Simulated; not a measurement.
Reactions of C₂H₆AlFSi, SMILES `C=C(F)[SiH2][AlH2]`.

Computed with an electronic-structure code on PBE0-D4/def2-TZVP structures; ΔE is electronic, products minus reactants. CBS: MP2 limit from def2 TZ/QZ plus the TZ coupled-cluster correction, frozen cores. This one scheme is used for every species, atoms too. Open shells (•) are unrestricted, without spin–orbit coupling. Spin–orbit coupling would lower the free atoms: a little for Al, C, F, Si. def2 core potentials past Kr. For Te outer-core shells are correlated without core-valence functions, so the limit isn't a true one: a few kJ/mol of doubt a bond, and 10 to 20 or more in all where bonds break to atoms. One conformer a species, not always the lowest. Close contacts that the SMILES don't draw, and that count in the energies: H···Al 1.82 Å in `[AlH2][SiH2][O][AlH][SiH3]`; Al···Te 2.86 Å in `O=C[Te][SiH2][AlH2]`; Al···Cl 2.59 Å in `C=C(Cl)[SiH2][AlH2]`.

Task: Order these by ΔE at CCSD(T)/CBS, lowest first. (An estimate is asked.)
A. `C=C(F)[SiH2][AlH2]` + H₂S → `[AlH2][SiH2]S` + `C=CF`
B. `C=C(F)[SiH2][AlH2]` → `C=[CH][Al]([F])[SiH3]`
C. `C=C(F)[SiH2][AlH2]` + H₂ → `C=C(F)[SiH3]` + `[AlH3]`
D. `C=C(F)[SiH2][AlH2]` + `O=C[Te][SiH3]` → `O=C[Te][SiH2][AlH2]` + `C=C(F)[SiH3]`
E. `C=C(F)[SiH2][AlH2]` → Al• + 2 C• + F• + 6 H• + Si•
F. `C=C(F)[SiH2][AlH2]` + HCl → `C=C(F)[SiH2]Cl` + `[AlH3]`
G. `C=C(F)[SiH2][AlH2]` + HCl → `C=C(Cl)[SiH2][AlH2]` + H–F
H. `C=C(F)[SiH2][AlH2]` + `[OH][AlH][SiH3]` → `[AlH2][SiH2][O][AlH][SiH3]` + `C=CF`

Result: B (-2.99 eV), H (-1.57 eV), F (-0.91 eV), A (-0.62 eV), G (-0.45 eV), D (-0.32 eV), C (-0.13 eV), E (+38.31 eV).

Largest T1 diagnostic: 0.018, for Al•.

Wall times of runs on species here (2 to 13 atoms): PBE0-D4/def2-TZVP relaxation (16 runs), 0.15 s to 2.4 min each; PBE0-D4/def2-TZVP vibrational analysis (11 runs), 0.15 s to 5 min each. They ran on 2 to 4 threads of various Arm Neoverse and Intel Xeon processors (where recorded). Some hosts were shared with other jobs. The program was a development build.
